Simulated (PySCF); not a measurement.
Start geometry of Au(SPMe3)Cl, `C[P+](C)(C)[S-]->[Au][Cl]` from a GFN2-xTB structure with every atom displaced at random (by about 0.03 Å) (Å):
```
atom  x, y, z in Å
Au1   -0.9150   -1.7716   -1.9884
S2    -1.1820   -2.0507    0.2745
P3    -0.2329   -0.3093    0.2727
C4    -0.9261    1.1700   -0.3912
C5     0.0492    0.0748    2.0332
C6     1.5112   -0.2806   -0.3906
H7    -0.5172    2.0616   -0.0076
H8    -2.0207    1.1548   -0.0713
H9    -0.9917    1.1580   -1.4120
H10    0.5899    1.0239    2.2201
H11   -0.9509    0.1563    2.5593
H12    0.6273   -0.7175    2.5522
H13    1.3981   -0.2540   -1.5018
H14    1.9845   -1.1899   -0.0281
H15    2.0413    0.5525   -0.0218
Cl16  -0.4993   -0.8123   -4.0330
```

**Question.** What comes out of this run: PySCF 2.14.0, PBE0-D3(BJ)/def2-SVP geometry optimisation, gas phase, def2 core potentials past Kr?

**Answer.** 
```
atom  x, y, z in Å
Au1   -0.9162   -1.6911   -2.3701
S2    -1.1464   -1.9036   -0.0505
P3    -0.1427   -0.2063    0.3598
C4    -0.9250    1.2777   -0.3177
C5    -0.0750    0.0076    2.1566
C6     1.5691   -0.2145   -0.2269
H7    -0.3722    2.1793   -0.0133
H8    -1.9606    1.3274    0.0463
H9    -0.9401    1.1940   -1.4139
H10    0.4694    0.9265    2.4192
H11   -1.1002    0.0565    2.5498
H12    0.4307   -0.8627    2.5982
H13    1.5625   -0.2904   -1.3241
H14    2.0765   -1.0988    0.1830
H15    2.0901    0.7020    0.0884
Cl16  -0.6543   -1.4373   -4.6184
```

The energy falls by 0.724 eV over 14 energy and gradient evaluations, the largest force component goes from 0.0684 to 2.1e-04 Eh/bohr, and the atoms move by 0.297 Å rms after alignment. The bond that changes most is C4–H9 (ends: carbon bonded to P and 3 H; hydrogen on carbon), which lengthens by 0.077 Å. Bonds longer at the end by more than 0.005 Å: 7 of 15; shorter: 8. Among the angles that change most is S2–Au1–Cl16, from 161.7° to 178.5°. Among the dihedrals that turn most is S2–P3–C4–H7, from 157° to 177°. Rotational constants go from 1672, 607.9, 508.1 to 2122, 467.5, 430.0 MHz. The orientation of the end geometry is arbitrary; only internal coordinates are fixed.

The run used 173 basis functions and 96 SCF cycles in all. Time: 4.3 min wall; peak memory 0.76 GiB. Hardware: one thread, Arm Neoverse V2 (aarch64), on a shared host.

No frequency check.
